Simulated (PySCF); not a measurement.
Someone meant to run CASSCF(8,6)/STO-3G (PySCF) on C$_{5}$H$_{15}$GeN, singlet, at a GFN2-xTB geometry.

PySCF was given this input:
```python
from pyscf import gto, scf, mcscf
import numpy

mol = gto.Mole()
mol.atom = '''
    C     1.71688048   -1.95760259   -0.61261409
    C     1.02606492   -0.77841832   -1.28060782
    Ge    0.07667000    0.40415492    0.02377526
    C    -0.83072877    1.90536357   -0.95221045
    N     1.37958935    0.99783303    1.18082655
    C    -1.21778530   -0.57967417    1.18808660
    C    -2.33917321   -1.25476590    0.41212276
    H     2.27032398   -2.54914096   -1.34113026
    H     0.98750589   -2.60431128   -0.12968421
    H     2.40952833   -1.60416977    0.14745458
    H     1.76222331   -0.17893235   -1.81843619
    H     0.31252111   -1.13744743   -2.02312387
    H    -1.55688214    1.51963581   -1.65900481
    H    -1.34740580    2.55932820   -0.25544405
    H    -0.10573340    2.49824270   -1.50250299
    H     1.05179391    1.54973839    1.96078500
    H     2.14607716    1.49736424    0.75197003
    H    -1.64247145    0.11982092    1.90965202
    H    -0.66200912   -1.32236803    1.76030996
    H    -2.92055156   -0.51860592   -0.13942555
    H    -3.01194324   -1.78598488    1.08443505
    H    -1.93509081   -1.97037387   -0.30111094
'''
mol.basis = 'sto-3g'
mol.verbose = 4
mol.build()

mf = scf.RHF(mol)
mf.kernel()
mc = mcscf.CASSCF(mf, 6, 8)
mc.fix_spin_(ss=0.0)
mc.max_cycle_macro = 1
mc.kernel()
occ = numpy.linalg.eigvalsh(mc.fcisolver.make_rdm1(mc.ci, mc.ncas, mc.nelecas))[::-1]
ss = mc.fcisolver.spin_square(mc.ci, mc.ncas, mc.nelecas)[0]
print('natural occupations', occ.round(4), ' <S^2>', round(ss, 4))
```

It wrote (shortened):

```
******** <class 'pyscf.mcscf.mc1step.CASSCF'> ********
CAS (4e+4e, 6o), ncore = 38, nvir = 19
max_cycle_macro = 1
max_cycle_micro = 4
conv_tol = 1e-07
conv_tol_grad = None
orbital rotation max_stepsize = 0.02
orbital rotation threshold for CI restart = 0.01
augmented hessian ah_max_cycle = 30
augmented hessian ah_conv_tol = 1e-12
augmented hessian ah_linear dependence = 1e-14
augmented hessian ah_level shift = 1e-08
augmented hessian ah_start_tol = 2.5
augmented hessian ah_start_cycle = 3
augmented hessian ah_grad_trust_region = 3
kf_trust_region = 3
kf_interval = 4
ci_response_space = 4
ci_grad_trust_region = 3
with_dep4 0
natorb = False
canonicalization = True
sorting_mo_energy = False
ao2mo_level = 2
internal_rotation = False
******** <class 'pyscf.fci.addons.SpinPenaltyFCISolver'> ********
max. cycles = 50
conv_tol = 1e-08
davidson only = True
linear dependence = 1e-12
level shift = 0.001
max iter space = 12
nroots = 1
pspace_size = 400
spin = None
CASCI E = -2301.34357800045  S^2 = 0.0000000
Set conv_tol_grad to 0.000316228
macro iter   1 ( 21 JK    4 micro), CASSCF E = -2301.35028848794  dE = -6.71048749e-03  S^2 = 0.0000000
               |grad[o]|=0.0129  |grad[c]|=0.0828  |ddm|=0.0262  |maxRot[o]|=0.288
1-step CASSCF not converged,   1 macro ( 21 JK   4 micro) steps
CASSCF canonicalization
Density matrix diagonal elements [1.99541301 1.99084222 1.99698487 1.9928974  0.00895992 0.01490258]
CASSCF energy = -2301.35028848794
CASCI E = -2301.35028848794  E(CI) = -11.8214168484992  S^2 = 0.0000000
natural occupations [1.9997 1.997  1.9939 1.9858 0.0162 0.0073]  <S^2> 0.0
```

**Question.** What went wrong, and how is it mended?

**Answer.** max_cycle_macro is too small. The run doesn't converge: `1-step CASSCF not converged,   1 macro ( 21 JK   4 micro) steps`. Mend: leave the default.
```diff
 mc.fix_spin_(ss=0.0)
-mc.max_cycle_macro = 1
 mc.kernel()
```
The mended run converges to -2301.36319 Eh.
